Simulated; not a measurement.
Species: P4+. Configuration: [Ne] 3s1 (the NIST ground configuration). All-electron calculation, scalar-relativistic Kohn-Sham, BLYP, spin-polarised, spherical densities, point nucleus; open shells are filled with parallel spins first. Program: a radial shooting solver on a logarithmic mesh with Libxc functionals.

Unscreened Slater integrals over Kohn-Sham orbitals (eV). They are taken over the spin-up orbitals. Empty in this configuration: 3p.

integral     value
F0(3s,3s)   15.402
F0(3s,2p)   20.281
G1(3s,2p)   1.7320
F0(3s,2s)   20.094
G0(3s,2s)   1.3767
F0(3s,1s)   22.454
G0(3s,1s)  0.71102
F0(3s,3p)   14.826
G1(3s,3p)   9.9671
F0(2p,2p)   51.937
F2(2p,2p)   23.948
F0(2p,2s)   49.363
G1(2p,2s)   29.331
F0(2p,1s)   72.889
G1(2p,1s)   10.256
F0(2p,3p)   19.267
F2(2p,3p)   3.7595
G0(2p,3p)   1.6118
G2(2p,3p)   1.6108
F0(2s,2s)   47.672
F0(2s,1s)   67.376
G0(2s,1s)   5.5247
F0(2s,3p)   19.014
G1(2s,3p)   1.2530
F0(1s,1s)   247.30
F0(1s,3p)   21.477
G1(1s,3p)   1.2284
F0(3p,3p)   14.321
F2(3p,3p)   7.3728

The calculation behind this needed 0.11 s on one thread (processor not recorded).
